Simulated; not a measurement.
## Molecular dynamics of BClH$_{5}$OP

Input:

```yaml
crystal:
  periodic: [false, false, false]
  atoms:
    - { symbol: B, position_ang: [-0.244734, 0.265017, 0.164491] }
    - { symbol: Cl, position_ang: [-0.197691, -0.454844, 2.253517] }
    - { symbol: H, position_ang: [0.879458, 0.012738, -0.145692] }
    - { symbol: O, position_ang: [-1.402665, -0.166255, -0.414811] }
    - { symbol: H, position_ang: [-1.327729, -1.080485, -0.714775] }
    - { symbol: P, position_ang: [-0.399371, 2.312317, 0.362981] }
    - { symbol: H, position_ang: [-1.534779, 2.577769, 1.169245] }
    - { symbol: H, position_ang: [0.579597, 2.705142, 1.307549] }
    - { symbol: H, position_ang: [-0.383586, 0.986404, 1.459294] }
basis:
  gaussian: { orbitals: "6-31G*" }
hamiltonian:
  xc: pbe0
md:
  timestep: 0.5
  n_steps: 200
  ensemble: nve
  temperature: 100.0
  initial_velocities: maxwell_boltzmann
  seed: 3931
```

Run as:

```bash
$ dft run input.yaml --threads 1 --pin off --max-ram 2048MiB --backend cpu --events-out ev --progress --plain --runs-dir out
```

It starts at the highest image of a converged band. Of that band: Neighbouring images differ by up to 1.8 eV, so the band resolves the path poorly. A vibrational analysis at the climbing image gives one clearly imaginary mode, 704i cm⁻¹: a first-order saddle point.

Output, in part (one step line in 7, the closing report, with atoms numbered from 0):

```
md step     0: t =     0.00 fs  T =   100.0 K  F+E_penalty+E_count = -24604.19422510 eV  E_kin = 0.090482 eV  conserved = -24604.10374310 eV  (24 SCF iters)
md step     7: t =     3.50 fs  T =    50.1 K  F+E_penalty+E_count = -24604.14854827 eV  E_kin = 0.045341 eV  conserved = -24604.10320724 eV  (23 SCF iters)
md step    14: t =     7.00 fs  T =    90.4 K  F+E_penalty+E_count = -24604.18545421 eV  E_kin = 0.081761 eV  conserved = -24604.10369271 eV  (25 SCF iters)
md step    21: t =    10.50 fs  T =    50.9 K  F+E_penalty+E_count = -24604.14914216 eV  E_kin = 0.046027 eV  conserved = -24604.10311547 eV  (23 SCF iters)
md step    28: t =    14.00 fs  T =   106.7 K  F+E_penalty+E_count = -24604.20017729 eV  E_kin = 0.096505 eV  conserved = -24604.10367275 eV  (23 SCF iters)
md step    35: t =    17.50 fs  T =    88.7 K  F+E_penalty+E_count = -24604.18344416 eV  E_kin = 0.080247 eV  conserved = -24604.10319685 eV  (23 SCF iters)
md step    42: t =    21.00 fs  T =   177.2 K  F+E_penalty+E_count = -24604.26398931 eV  E_kin = 0.160293 eV  conserved = -24604.10369600 eV  (24 SCF iters)
md step    49: t =    24.50 fs  T =   213.9 K  F+E_penalty+E_count = -24604.29669664 eV  E_kin = 0.193518 eV  conserved = -24604.10317826 eV  (23 SCF iters)
md step    56: t =    28.00 fs  T =   345.7 K  F+E_penalty+E_count = -24604.41639599 eV  E_kin = 0.312818 eV  conserved = -24604.10357811 eV  (23 SCF iters)
md step    63: t =    31.50 fs  T =   427.0 K  F+E_penalty+E_count = -24604.48965115 eV  E_kin = 0.386362 eV  conserved = -24604.10328893 eV  (23 SCF iters)
md step    70: t =    35.00 fs  T =   564.3 K  F+E_penalty+E_count = -24604.61434847 eV  E_kin = 0.510577 eV  conserved = -24604.10377176 eV  (28 SCF iters)
md step    77: t =    38.50 fs  T =   592.1 K  F+E_penalty+E_count = -24604.63906397 eV  E_kin = 0.535699 eV  conserved = -24604.10336471 eV  (23 SCF iters)
md step    84: t =    42.00 fs  T =   647.6 K  F+E_penalty+E_count = -24604.68945301 eV  E_kin = 0.585931 eV  conserved = -24604.10352237 eV  (28 SCF iters)
md step    91: t =    45.50 fs  T =   716.7 K  F+E_penalty+E_count = -24604.75173008 eV  E_kin = 0.648529 eV  conserved = -24604.10320075 eV  (29 SCF iters)
md step    98: t =    49.00 fs  T =   958.9 K  F+E_penalty+E_count = -24604.97119713 eV  E_kin = 0.867609 eV  conserved = -24604.10358862 eV  (29 SCF iters)
md step   105: t =    52.50 fs  T =  1248.2 K  F+E_penalty+E_count = -24605.23275180 eV  E_kin = 1.129380 eV  conserved = -24604.10337224 eV  (25 SCF iters)
md step   112: t =    56.00 fs  T =  1591.2 K  F+E_penalty+E_count = -24605.54351193 eV  E_kin = 1.439726 eV  conserved = -24604.10378638 eV  (29 SCF iters)
md step   119: t =    59.50 fs  T =  1795.1 K  F+E_penalty+E_count = -24605.72800690 eV  E_kin = 1.624257 eV  conserved = -24604.10374995 eV  (28 SCF iters)
md step   126: t =    63.00 fs  T =  1887.9 K  F+E_penalty+E_count = -24605.81226976 eV  E_kin = 1.708249 eV  conserved = -24604.10402124 eV  (28 SCF iters)
md step   133: t =    66.50 fs  T =  1794.1 K  F+E_penalty+E_count = -24605.72698754 eV  E_kin = 1.623361 eV  conserved = -24604.10362630 eV  (27 SCF iters)
md step   140: t =    70.00 fs  T =  1691.9 K  F+E_penalty+E_count = -24605.63442772 eV  E_kin = 1.530840 eV  conserved = -24604.10358818 eV  (28 SCF iters)
md step   147: t =    73.50 fs  T =  1594.0 K  F+E_penalty+E_count = -24605.54572779 eV  E_kin = 1.442319 eV  conserved = -24604.10340845 eV  (28 SCF iters)
md step   154: t =    77.00 fs  T =  1552.2 K  F+E_penalty+E_count = -24605.50802506 eV  E_kin = 1.404447 eV  conserved = -24604.10357832 eV  (28 SCF iters)
md step   161: t =    80.50 fs  T =  1507.4 K  F+E_penalty+E_count = -24605.46751567 eV  E_kin = 1.363935 eV  conserved = -24604.10358028 eV  (28 SCF iters)
md step   168: t =    84.00 fs  T =  1440.5 K  F+E_penalty+E_count = -24605.40671827 eV  E_kin = 1.303357 eV  conserved = -24604.10336080 eV  (28 SCF iters)
md step   175: t =    87.50 fs  T =  1457.4 K  F+E_penalty+E_count = -24605.42204903 eV  E_kin = 1.318699 eV  conserved = -24604.10335017 eV  (28 SCF iters)
md step   182: t =    91.00 fs  T =  1595.0 K  F+E_penalty+E_count = -24605.54669919 eV  E_kin = 1.443202 eV  conserved = -24604.10349670 eV  (28 SCF iters)
md step   189: t =    94.50 fs  T =  1754.2 K  F+E_penalty+E_count = -24605.69096509 eV  E_kin = 1.587264 eV  conserved = -24604.10370106 eV  (30 SCF iters)
md step   196: t =    98.00 fs  T =  1840.8 K  F+E_penalty+E_count = -24605.76901457 eV  E_kin = 1.665563 eV  conserved = -24604.10345157 eV  (35 SCF iters)
md step   200: t =   100.00 fs  T =  1888.2 K  F+E_penalty+E_count = -24605.81191992 eV  E_kin = 1.708442 eV  conserved = -24604.10347804 eV  (27 SCF iters)
Total energy: -24605.81194603 eV, -904.2469105983 hartree
Atom 0 at    -0.176398    -0.896636     0.485956 Å, force     0.292852    -1.580983     0.752642 eV/Å
Atom 1 at    -0.203111    -0.973900     2.306686 Å, force     0.152600     0.486838    -0.895473 eV/Å
Atom 2 at     0.720987    -1.421608    -0.105007 Å, force     0.200082     0.181371     0.295627 eV/Å
Atom 3 at    -1.261590    -0.606351    -0.222464 Å, force    -0.400389     1.612262    -0.065580 eV/Å
Atom 4 at    -1.767993     0.119611     0.195656 Å, force    -0.210216    -0.643816    -0.100677 eV/Å
Atom 5 at    -0.481832     3.347648     0.177074 Å, force    -0.070802     0.921476    -0.955390 eV/Å
Atom 6 at    -0.735709     4.159621    -1.045123 Å, force     0.017908    -0.696424     1.053438 eV/Å
Atom 7 at     0.812453     3.929312     0.299672 Å, force    -0.003300    -0.183426     0.113756 eV/Å
Atom 8 at    -1.064309     4.298574     1.072694 Å, force     0.021265    -0.097297    -0.198344 eV/Å
Dipole moment:    -0.121120     0.577511    -0.138632 e Å
```

The run went to its last step. The conserved energy stayed within 0.071 meV per atom of its start (net change 0.029 meV per atom), so the integration is sound. The kinetic energy rose, since the run started high on the potential surface and went downhill. It ends in pieces (BClH2O + H3P), so much of that is their flight and rotation, not heat. A run of 0.1 ps of so small a system gives no equilibrium averages. The orbitals stay closed-shell, which can raise the energy where a bond breaks towards radicals; this wasn't checked here.

Between its relaxed ends the band would form B1–P6, Cl2–H9 and break B1–Cl2, P6–H9. These pairs go: B1–P6 2.06 → 4.27 Å, Cl2–H9 1.66 → 5.48 Å, B1–Cl2 2.21 → 1.82 Å, P6–H9 1.72 → 1.43 Å. In the last frame they stand as before the step (other bonds may differ from the relaxed reactants and products). It ends as BClH2O + H3P. Pairs count as bonded within 1.25 times the sum of covalent radii (0.12 Å more for H–H).

Last frame:

```xyz
9
Properties=species:S:1:pos:R:3
B -0.176 -0.897 0.486
Cl -0.203 -0.974 2.307
H 0.721 -1.422 -0.105
O -1.262 -0.606 -0.223
H -1.768 0.120 0.196
P -0.482 3.348 0.177
H -0.736 4.160 -1.045
H 0.812 3.929 0.300
H -1.064 4.299 1.073
```

Run time: 12 min on 1 thread of Arm Neoverse V1 (shared host), peak memory 0.18 GiB.
